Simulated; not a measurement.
Results of a calculation; reference values are marked as such.
Valence configurations of the protactinium ion Pa+ (all share [Rn]). Level of theory: Dirac Kohn-Sham, PBEsol, spin-unpolarised, spherical densities, point nucleus; open shells are shared between the two j in proportion to 2j + 1 (a radial shooting solver on a logarithmic mesh with Libxc functionals). Energies are relative to 5f2 7s2; eigenvalues in eV.

| valence | E (eV) | e(5f5/2) | e(5f7/2) | e(6d3/2) | e(6d5/2) | e(7p1/2) |
|---|---|---|---|---|---|---|
| 5f2 7s2 | 0.000 | -9.826 | -9.105 | - | - | - |
| 5f1 7s2 7p1 | 5.798 | -15.651 | -14.834 | - | - | -7.907 |
| 5f3 7s1 | 1.707 | -6.075 | -5.447 | - | - | - |
| 5f2 6d1 7s1 | 1.219 | -8.581 | -7.873 | -8.177 | -7.624 | - |
| 5f2 6d2 | 2.619 | -7.424 | -6.727 | -7.375 | -6.854 | - |
| 5f2 7s1 7p1 | 4.032 | -11.056 | -10.328 | - | - | -7.118 |
| 5f2 6d0.5 7s1.5 | 0.585 | -9.193 | -8.479 | -8.593 | -8.022 | - |
| 5f2 6d1.5 7s0.5 | 1.898 | -7.991 | -7.288 | -7.771 | -7.234 | - |
| 5f2.5 7s1.5 | 0.538 | -7.819 | -7.145 | - | - | - |
| 6d2 7s2 | 5.667 | - | - | -11.226 | -10.446 | - |

NIST lists [Rn] 5f2 7s2 as the ground configuration; this level of theory agrees among the configurations tried. The energies are those of spherical spin-averaged densities, not of single terms.

Cost: 10 timed runs behind this needed 0.22 to 0.27 s of wall time each (median 0.25 s), on one thread (processor not recorded).
